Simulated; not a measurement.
Gas-phase electronic energies from the program, PBE0-D4/def2-TZVP geometries. CCSD(T)/CBS adds triple-zeta CCSD(T) − MP2 to the extrapolated MP2 energy (def2 sets, frozen cores). Functionals use def2-TZVPP. B3LYP here is the variant with VWN-RPA as its local correlation; programs differ in this. Each species was taken in one conformer, which may not be the lowest.

Reaction (ligand exchange at the Si–O bond): `O=C(O)O[SiH3]` + `CN[SiH2]O` → `CN([SiH3])[SiH2]O` + `O=C(O)O`

Problem. Is it downhill or uphill in electronic energy at CCSD(T)/CBS, and by how much? (Estimate.)

Solution. Computed: Uphill: ΔE = +0.30 eV.

Problem. What do these levels give: PBE-D4, PBE0-D4, PBE, B3LYP, MP2/def2-TZVPP, HF/CBS(def2)? (Best estimate.)

Solution. The program gave: PBE-D4 0.24, PBE0-D4 0.25, PBE 0.29, B3LYP 0.38, MP2/def2-TZVPP 0.28, HF/CBS(def2) 0.45 eV.

Largest T1 diagnostic among the species: 0.014.

In def2-TZVPP, CCSD(T) changes the Hartree–Fock value by −0.15 eV (the triples alone add −0.02 eV) and MP2 changes it by −0.16 eV. The D4 term adds −0.07 eV with B3LYP and −0.04 eV with PBE0; it sums over pairs of atoms, weighted by their polarisabilities, and B3LYP, whose exchange is more repulsive, gets the larger term.

Wall-clock times of runs on species here (6 to 14 atoms): PBE-D4/def2-TZVPP single point (4 runs), 1.2 to 7 s each on 2 threads, plus one NVIDIA H100 GPU for one of the runs; PBE0-D4/def2-TZVP vibrational analysis (3 runs), 41 s to 2.8 min each on 2 threads. They ran on various AMD EPYC and Arm Neoverse processors. The hosts and some GPUs were shared, and the program was a development build.
